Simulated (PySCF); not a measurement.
**Nuclear repulsion and electron count by hand**

System: F₂Mg, charge +1, doublet, at a GFN2-xTB geometry (such geometries of metal compounds can be far from the true shape) (a state made from the parent by changing its charge; the spin is typed, not shown lowest). Level: B3LYP5/6-31G** in PySCF. Sums are taken with unrounded values, so a last digit can differ.

Coordinates (Å):

```
atom         x         y         z
----  --------  --------  --------
Mg1    0.02085  -0.00292  -0.00700
F2    -0.22417   1.32082  -1.17235
F3     0.19637  -1.31692   1.18168
```

Problem. Work out the nuclear repulsion energy and the numbers of alpha and beta electrons.

Solution. In atomic units each pair adds Z_i Z_j / r_ij, with r in bohr (1 bohr = 0.529177 Å).
| pair | r (Å) | r (bohr) | Z_i Z_j | term (Eh) |
|---|---|---|---|---|
| Mg1-F2 | 1.7806 | 3.3648 | 108 | 32.0974 |
| Mg1-F3 | 1.7806 | 3.3648 | 108 | 32.0974 |
| F2-F3 | 3.5603 | 6.7281 | 81 | 12.0391 |
The sum is 76.2340 Eh; PySCF gives 76.2340 Eh. The atomic numbers add up to 30, so at charge +1 there are 29 electrons; multiplicity 2 means 1 unpaired, so 15 alpha and 14 beta.
